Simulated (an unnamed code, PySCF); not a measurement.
Breaking the B1–H2 bond in BH3O (SMILES BO) (multiplicity 1 held, fragments rigid). Energies count from the point at 1.192 Å.
Geometry at that point (charge 0, multiplicity 1):
```xyz
5

B     -0.44836    -0.55342     0.06101
H     -0.33819    -1.33753     0.95180
H     -1.30243    -0.64193    -0.77342
O      0.44517     0.45958     0.02793
H      0.32104     1.06992    -0.70687
```

Restricted levels (R-, RO-) in cc, def2 and unpolarised 6-31G sets keep to the state of the molecule at rest. U- levels take the lowest unrestricted solution at each point, which mixes spins at long bonds. Curves can end on different states.

Cores are frozen in the correlated methods. Rows in 3-21G carry no dispersion term and start afresh at each structure.

Programs: unnamed code; PySCF for 3-21G rows.

Problem. One of these levels gives 439.9 kJ/mol for the energy at R = 3.814 Å. Which one is it?
(A) U-r2SCAN/cc-pVTZ
(B) R-MP2/cc-pVTZ
(C) R-CCSD/cc-pVTZ
(D) R-HF/3-21G

Solution. A, U-r2SCAN/cc-pVTZ. The others give 784.5 (R-HF/3-21G), 612.9 (R-MP2/cc-pVTZ), 498.6 (R-CCSD/cc-pVTZ). With the bond stretched this far, CCSD on a closed-shell reference ends too high, as R-HF and R-MP2 do here: this is a failure of these methods, not the bond's true energy.

Doubts at one or more of the structures used: a restricted determinant that unrestricted orbitals would lower (R-HF/3-21G, R-MP2/cc-pVTZ, R-CCSD/cc-pVTZ); a spin-contaminated determinant (U-r2SCAN/cc-pVTZ); other coupled-cluster roots lie near (R-CCSD/cc-pVTZ); T1 above 0.05 (R-CCSD/cc-pVTZ).
